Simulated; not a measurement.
Hs2+, 106 electrons, occupied as [Rn] 5f14 6d5 7s1.

Method: non-relativistic Kohn-Sham, exchange-only B88, spin-polarised, spherical densities, point nucleus; open shells are filled with parallel spins first (spin-orbit coupling, left out, can overturn this in heavy ions); relativity is left out, which matters for an element this heavy; computed with a radial shooting solver on a logarithmic mesh with Libxc functionals.

Energy parts (Ry):
part                    energy
total              -75106.9166
kinetic             75106.9165
electron-nucleus  -178001.7447
Hartree             28910.2203
exchange            -1122.3088

Orbitals (lengths in bohr, moments of r in powers of bohr; r(90%) holds 90 % of the orbital's charge):
orbital  occ.  eigenvalue (Ry)  r(90%)       <r^4>      <r^2>
1s up       1        -10302.84  0.0248   1.716e-07  0.0002612
1s down     1        -10302.84  0.0248   1.716e-07  0.0002612
2s up       1        -1847.245  0.0890  0.00002616   0.003963
2s down     1        -1847.231  0.0890  0.00002616   0.003963
2p up       3        -1796.866  0.0788  0.00001606   0.002897
2p down     3        -1796.855  0.0788  0.00001606   0.002897
3s up       1        -491.9728   0.208   0.0008005    0.02331
3s down     1        -491.9674   0.208   0.0008004    0.02331
3p up       3        -466.4173   0.201   0.0006831    0.02109
3p down     3        -466.4124   0.201   0.0006830    0.02109
3d up       5        -418.6203   0.179   0.0004214    0.01572
3d down     5        -418.6119   0.179   0.0004214    0.01572
4s up       1        -136.2804   0.421     0.01378    0.09909
4s down     1        -136.2718   0.421     0.01378    0.09908
4p up       3        -123.8107   0.421     0.01370    0.09786
4p down     3        -123.8014   0.421     0.01370    0.09786
4d up       5        -100.3775   0.419     0.01311    0.09347
4d down     5        -100.3661   0.419     0.01311    0.09346
4f up       7        -67.40013   0.401     0.01087    0.08059
4f down     7        -67.38951   0.401     0.01087    0.08058
5s up       1        -32.78268   0.823      0.2044     0.3841
5s down     1        -32.76159   0.823      0.2043     0.3841
5p up       3        -27.44132   0.852      0.2329     0.4068
5p down     3        -27.42018   0.852      0.2326     0.4067
5d up       5        -17.79234   0.925      0.3200     0.4666
5d down     5        -17.76867   0.924      0.3182     0.4658
5f up       7         -5.71342    1.16      0.7987     0.6824
5f down     7         -5.66725    1.15      0.7646     0.6719
6s up       1         -6.02577    1.80       4.589      1.798
6s down     1         -5.81746    1.77       4.389      1.760
6p up       3         -4.38169    1.99       6.871      2.170
6p down     3         -4.13937    1.96       6.532      2.115
6d up       5         -1.90411    2.72       23.66      3.833
6d down     0         -1.59822    2.72       24.14      3.810
7s up       1         -1.36610    4.31       150.0      10.26

The highest occupied level is 7s up at -18.587 eV. The configuration is held as typed, so some empty levels lie below it. Summed over all electrons, <r^2> = 66.39 bohr^2, which gives a Langevin (diamagnetic) susceptibility term of -52.6 x 10^-6 cm^3/mol.

The calculation behind this took 0.51 s of wall time on one thread (processor not recorded).
